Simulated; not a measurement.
Q: These are the eigenvalues of the occupied orbitals of an atom or ion with whole-number occupations (hartree). Method: Dirac Kohn-Sham, relativistic LDA (MacDonald-Vosko exchange, VWN5 correlation), spin-unpolarised, spherical densities, finite nucleus; Fermi nuclear charge, rms radius of each element as measured or else 0.836 A^(1/3) + 0.57 fm; computed with a radial shooting solver on a logarithmic mesh with Libxc functionals.

orbital  eigenvalue
1s1/2     -5416.088
2s1/2     -1313.384
2p1/2     -1288.673
2p3/2     -1081.498

Which element is it, and in what charge state? The configuration may be excited. Open shells, if any, fill j = l - 1/2 first.

A: Z = 99, einsteinium, charge +89: Es89+ in [Ne]. The list shows which subshells hold electrons but not how many an open one holds; the 1s level, -5416.1 hartree, gives Z - s = 104.1 by -(Z - s)^2/2, which with screening and relativity narrows Z to a few neighbours, and the depths of the outer levels then fix element, charge and occupations together.

The calculation behind this needed 0.04 s of wall time on one thread (processor not recorded).
